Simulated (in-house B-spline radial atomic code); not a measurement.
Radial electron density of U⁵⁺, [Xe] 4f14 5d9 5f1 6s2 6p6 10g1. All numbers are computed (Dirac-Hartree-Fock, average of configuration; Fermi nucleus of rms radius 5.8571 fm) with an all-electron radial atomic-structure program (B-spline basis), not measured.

Columns: r (bohr), 4πr²n(r) (electrons per bohr), bar.

```
0.000285    3.851 #
0.000375    5.804 #
0.000492    8.612 ##
0.000646    12.65 ###
0.000848    18.36 #####
 0.00111     26.2 #######
 0.00146    36.98 #########
 0.00192    51.09 #############
 0.00252    68.54 #################
 0.00331    88.86 ######################
 0.00435    110.2 ############################
 0.00571    128.9 ################################
 0.00749    140.6 ###################################
 0.00984    141.8 ###################################
  0.0129    133.8 #################################
   0.017    125.3 ###############################
  0.0223    130.7 #################################
  0.0292    153.6 ######################################
  0.0384    176.2 ############################################
  0.0504    170.9 ###########################################
  0.0662    147.1 #####################################
  0.0869    150.4 ######################################
   0.114    172.7 ###########################################
    0.15      148 #####################################
   0.197    107.2 ###########################
   0.258      119 ##############################
   0.339    114.3 #############################
   0.445    65.14 ################
   0.584    41.12 ##########
   0.767    32.62 ########
    1.01    18.72 #####
    1.32    11.65 ###
    1.74     6.75 ##
    2.28    2.093 #
    2.99   0.2633 
    3.93  0.01186 
    5.16  0.02097 
    6.78 0.002176 
     8.9  0.01712 
    11.7  0.03058 
    15.3 0.007865 
    20.1 0.005293 
    26.4  0.09002 
    34.7 0.007821 
    45.6 1.039e-05 
    59.8 1.178e-10 
    78.6 1.757e-14
```

On this grid the curve has 7 maxima, near 0.00984, 0.0384, 0.114, 0.258, 5.16, 11.7, 26.4 bohr.

The 10g7/2 radial function P(r) = rR(r), positive near the nucleus, with its small component Q(r) (sign convention: Q ≈ (P' + κP/r)/2c):

```tsv
r (bohr)	P	Q
0.15	0.0007188	0.000125
0.258	0.003454	0.0003205
0.445	0.01224	0.0006109
0.767	0.03474	0.0009512
1.32	0.0843	0.001275
2.28	0.1426	0.0009138
3.93	-0.04903	-0.0007623
6.78	0.04607	0.0006386
11.7	-0.1746	-0.0003731
20.1	0.07335	-0.0002853
34.7	-0.08862	4.029e-05
```

Timing: the calculation behind this took 4.7 s on one thread (processor not recorded).
